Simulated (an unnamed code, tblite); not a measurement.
Isomers of Ga$_{2}$S$_{3}$ (singlet), found by a short tight-binding search and relaxed with B3LYP-D4/def2-SVP in the unnamed code.

The xTB rows come from tblite. Correlated methods freeze 33 core orbitals; core or outer-core shells of Ga are correlated, in sets that lack core-valence functions.

Other spin states were run for one of them alone.

A:

| atom | x (Å) | y (Å) | z (Å) |
| --- | --- | --- | --- |
| Ga1 | 1.370 | 0.712 | -1.270 |
| Ga2 | -1.843 | -1.101 | -0.384 |
| S3 | -0.926 | 1.347 | 0.124 |
| S4 | 0.695 | 0.488 | 1.215 |
| S5 | 0.704 | -1.447 | 0.315 |

B:

```
atom   x (Å)   y (Å)   z (Å)
 Ga1  -1.450   0.541   0.630
 Ga2   1.244  -0.939  -0.601
  S3   3.105  -0.492  -1.263
  S4  -0.771  -1.491   0.106
  S5  -2.129   2.382   1.128
```

C:

Cartesian coordinates in Å:
```
Ga -1.4800 -0.9215 -1.8091
Ga 0.6507 0.0429 0.8507
S -1.3083 1.0035 -0.0186
S 0.4695 0.7944 -1.3666
S 1.6682 -0.9192 2.3436
```

Q: Estimate their order by electronic energy at CCSD(T)/def2-TZVP, counted from the lowest.

A: B (0.0) < C (61.1) < A (93.5), in kJ/mol.

Q: Do the other levels pick the same lowest one?

A: Not GFN2-xTB. Energies above each level's lowest (kJ/mol):

```csv
level,A,B,C
GFN1-xTB,109.2,0.0,69.2
GFN2-xTB,0.0,97.7,50.5
HF/def2-TZVP,114.2,0.0,78.9
PBE-D4/def2-TZVP,24.7,0.0,32.8
r2SCAN-D4/def2-TZVP,77.6,0.0,58.8
PBE0-D4/def2-TZVP,47.8,0.0,43.1
BHLYP-D4/def2-TZVP,51.7,0.0,47.9
ωB97X-V/def2-TZVP,69.3,0.0,54.4
MP2/def2-TZVP,108.1,0.0,68.4
CCSD/def2-TZVP,96.7,0.0,63.6
CCSD(T)/def2-TZVP,93.5,0.0,61.1
```
Point groups (tolerance 0.1 Å): A Cs, B C2v, C Cs. Lower isomers may exist.

Cost (inputs of 5 atoms), wall time on Intel Xeon Platinum 8375C: CCSD(T)/def2-TZVP single point in the unnamed code (3 runs), 77 to 86 s each on 4 threads. The times give a sense of scale. The hosts were shared, and the unnamed code was a development build.
